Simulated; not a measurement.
Ionisation ladder of plutonium, from Pu22+ to Pu43+. Each ion is in the ground configuration listed by NIST, and IE = E(next ion) - E(this ion). Calculated with a radial shooting solver on a logarithmic mesh with Libxc functionals: scalar-relativistic Kohn-Sham, exchange-only LDA, spin-polarised, spherical densities, point nucleus; open shells are filled with parallel spins first (spin-orbit coupling, left out, can overturn this in heavy ions).

species           configuration  E (hartree)  IE, Delta-SCF (eV)  -e(HOMO) (eV)     HOMO  <r> HOMO (bohr)  IE, NIST (eV)    kind  error (eV)
Pu22+             [Xe] 4f14 5d4  -29374.0376              570.20         555.65    5d up            0.748            575  theory        -4.8
Pu23+             [Xe] 4f14 5d3  -29353.0833              600.20         585.53    5d up            0.740            605  theory        -4.8
Pu24+             [Xe] 4f14 5d2  -29331.0264              630.46         615.69    5d up            0.733            637  theory        -6.5
Pu25+             [Xe] 4f14 5d1  -29307.8573              660.93         646.08    5d up            0.726            668  theory        -7.1
Pu26+                 [Xe] 4f14  -29283.5686              827.78         811.77       5p            0.662            820  theory        +7.8
Pu27+    [Kr] 4d10 4f14 5s2 5p5  -29253.1485              861.11         845.14  5p down            0.657            850  theory       +11.1
Pu28+    [Kr] 4d10 4f14 5s2 5p4  -29221.5034              894.22         878.44  5p down            0.653            890  theory        +4.2
Pu29+    [Kr] 4d10 4f14 5s2 5p3  -29188.6415              935.97         919.49    5p up            0.649            930  theory        +6.0
Pu30+    [Kr] 4d10 4f14 5s2 5p2  -29154.2453              970.35         953.92    5p up            0.644           1030  theory       -59.6
Pu31+    [Kr] 4d10 4f14 5s2 5p1  -29118.5855              1004.5         988.26    5p up            0.640           1070  theory       -65.5
Pu32+        [Kr] 4d10 4f14 5s2  -29081.6704              1176.8         1159.3       5s            0.587           1180  theory        -3.2
Pu33+        [Kr] 4d10 4f14 5s1  -29038.4220              1217.6         1199.9    5s up            0.583           1220  theory        -2.4
Pu34+            [Kr] 4d10 4f14  -28993.6772              1438.0         1406.0       4f            0.325           1340  theory       +98.0
Pu35+            [Kr] 4d10 4f13  -28940.8321              1503.7         1471.2  4f down            0.322           1420  theory       +83.7
Pu36+            [Kr] 4d10 4f12  -28885.5723              1570.4         1537.4  4f down            0.318           1500  theory       +70.4
Pu37+            [Kr] 4d10 4f11  -28827.8610              1638.1         1604.7  4f down            0.315           1580  theory       +58.1
Pu38+            [Kr] 4d10 4f10  -28767.6623              1706.7         1672.9  4f down            0.312           1660  theory       +46.7
Pu39+             [Kr] 4d10 4f9  -28704.9411              1776.3         1742.0  4f down            0.309           1740  theory       +36.3
Pu40+             [Kr] 4d10 4f8  -28639.6631              1846.8         1812.1  4f down            0.306           1820  theory       +26.8
Pu41+             [Kr] 4d10 4f7  -28571.7951              1935.9         1900.2    4f up            0.303           1890  theory       +45.9
Pu42+             [Kr] 4d10 4f6  -28500.6525              2009.3         1973.1    4f up            0.300           1990  theory       +19.3
Pu43+             [Kr] 4d10 4f5  -28426.8119              2083.7         2047.1    4f up            0.297           2070  theory       +13.7

Reference values: NIST Atomic Spectra Database (exp. = measured, semi-emp. = semi-empirical, theory = theoretical value adopted there). The ionisation energy per charge of the ion left behind rises most, in proportion, at Pu26+ ([Xe] 4f14), from 25.420 to 30.658 eV. Open shells are spherical and high-spin; term and fine-structure splittings are not resolved. Spin-orbit splitting is averaged out at the scalar-relativistic level.

Timing: 23 timed runs behind this needed 0.21 to 0.42 s of wall time each (median 0.24 s), on one thread (processor not recorded).
